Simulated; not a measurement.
The numbers below are computed, except where a source is named.
All-electron atom: Tb in [Xe] 4f9 6s2. Level of theory: Dirac Kohn-Sham, BLYP, spin-unpolarised, spherical densities, finite nucleus; open shells fill j = l - 1/2 first; Fermi nuclear charge, rms radius 5.06 fm (a radial shooting solver on a logarithmic mesh with Libxc functionals).

Normalised radial functions P(r) = r R(r) (large component), r in bohr:

```
   r/bohr * 4d5/2, o 5p1/2 (the largest magnitude, 1.39, reaches the edge; | marks zero, & curves that meet)
 0.002663                             &
 0.003638                             &
 0.004971                             &
 0.006791                             *o
 0.009277                             *o
  0.01257                             * o
  0.01718                             * o
  0.02347                             |* o
  0.03206                             | * o
   0.0438                             |   &
  0.05983                             |  o  *
  0.08109                             |o        *
   0.1108                          o  |             *
   0.1513                       o     |              *
   0.2068                        o    |         *
   0.2825                         *   | o
   0.3859          *                  |        o
    0.523  *                          |      o
   0.7145      *                   o  |
   0.9761               o*            |
    1.333           o            *    |
    1.822               o            *|
    2.469                      o      *
    3.373                           o *
    4.608                             &
    6.295                             &
      8.6                             &
    11.75                             &
```

4d5/2: eigenvalue -143.70 eV, 1 radial node at r = 0.263 bohr, <r> = 0.629 bohr, 90 % of the charge inside 0.946 bohr. 5p1/2: eigenvalue -27.650 eV, 3 radial nodes at r = 0.0881, 0.262, 0.663 bohr, <r> = 1.50 bohr, 90 % of the charge inside 2.22 bohr.

Timing: the run behind this took 0.19 s of wall time on one thread (processor not recorded).
